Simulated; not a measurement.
`B[CH2][AlH][OH]` + CH₃NH₂ → `C[NH][AlH][OH]` + `BC`  (ligand exchange at the Al–C bond)

Isolated molecules relaxed with PBE0-D4/def2-TZVP; ΔE leaves out vibrations. CCSD(T)/CBS adds triple-zeta CCSD(T) − MP2 to the extrapolated MP2 energy (def2 sets, frozen cores). This one scheme is used for every species. Each species was taken in one conformer, which may not be the lowest.

```csv
species,CCSD(T)/CBS(def2) energy (Eh)
`B[CH2][AlH][OH]`,-383.69719
CH₃NH₂,-95.75281
`C[NH][AlH][OH]`,-413.63722
`BC`,-65.83255
```

(1) Work out ΔE.

Largest T1 diagnostic among the species: 0.013.

## Answers

(1) ΔE = (-413.63722) + (-65.83255) − (-383.69719) − (-95.75281) = -0.01977 Eh = -12.4 kcal/mol.

From BLYP to BHLYP (50 % exact exchange), in def2-TZVPP and without D4, ΔE moves by −1.6 kcal/mol. In def2-TZVPP, CCSD(T) changes the Hartree–Fock value by +3.8 kcal/mol (the triples alone add +0.7 kcal/mol) and MP2 changes it by +3.5 kcal/mol. Leaving LDA and LC-ωPBE aside and taking each functional with its dispersion term where it has one, the values, not all of them listed here, spread over 4.1 kcal/mol, from BHLYP-D4 to PBE-D4.

Wall times of runs on species here (7 to 10 atoms): PBE0-D4/def2-TZVPP single point (4 runs), 1.1 to 2.9 s each; PBE0-D4/def2-TZVP vibrational analysis (4 runs), 25 s to 2.1 min each. They ran on 2 threads of Arm Neoverse V2 (where recorded). Some hosts were shared, so the times are rough. The program was a development build.
